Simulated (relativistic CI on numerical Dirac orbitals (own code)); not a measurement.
**Bk⁵²⁺: sensitivity of the levels to the model**

Base calculation: Dirac-Coulomb-Breit CI, KLI orbitals optimised for each configuration, model QED, unscaled Slater integrals.

Configuration list (outside the closed core [Ar] 3d10): 4s²4p⁶4d⁹, 4s²4p⁶4d⁸4f, 4s²4p⁵4d¹⁰, 4s²4p⁵4d⁹4f, 4s4p⁶4d¹⁰, 4s4p⁶4d⁹4f, 4s²4p⁶4d⁸5s, 4s²4p⁶4d⁷4f5s, 4s²4p⁶4d⁸5p, 4s²4p⁶4d⁸5d, 4s²4p⁵4d⁹5s. Double excitations out of closed p, d and f shells are left out; levels of such configurations are missing from the list, as are those of other unlisted configurations, and high levels can miss mixing partners.

The lowest level and the first level of each name with at least 55 % of one term (blank where a level has no safe partner in the second run):

```csv
Level,Base (eV),Shift (eV)
4s²4p⁶4d⁹ ²D5/2,0.000,0.000
4s²4p⁶4d⁹ ²D3/2,72.453,+1.157
4s²4p⁶4d⁸4f ⁴I°15/2,327.021,+2.192
4s²4p⁶4d⁸4f ⁴H°13/2,330.382,+2.033
4s²4p⁶4d⁸4f ⁴F°3/2,372.123,+1.916
4s²4p⁶4d⁸4f ⁴I°11/2,379.310,+2.477
4s²4p⁶4d⁸4f ²K°13/2,382.740,+2.764
4s²4p⁶4d⁸4f ²I°11/2,395.419,+2.458
4s²4p⁶4d⁸4f ⁴I°13/2,399.562,+3.236
4s²4p⁶4d⁸4f ²K°15/2,403.399,+3.561
```

At this charge energies of transitions that change n are usually good to better than 1 %, and those within a shell (Δn = 0) to a few per cent.

(1) One thing was changed in a second run, which moved the levels as shown. Which?
A. P86 correlation estimate
B. configuration mixing switched off
C. Breit term removed
D. QED terms removed

## Answers

(1) C. Breit term removed. The Breit term mainly narrows fine-structure intervals, so removing it widens them.

LS names give the leading component of a level, which can be under half, so a name can repeat, a term be missing and a line seem to break the LS rules.

Time and hardware: of two timed runs behind this, the shorter needed 0.61 s of wall time and the longer 0.8 s, on one thread of Arm Neoverse V1. The hosts were shared, so the times are rough.
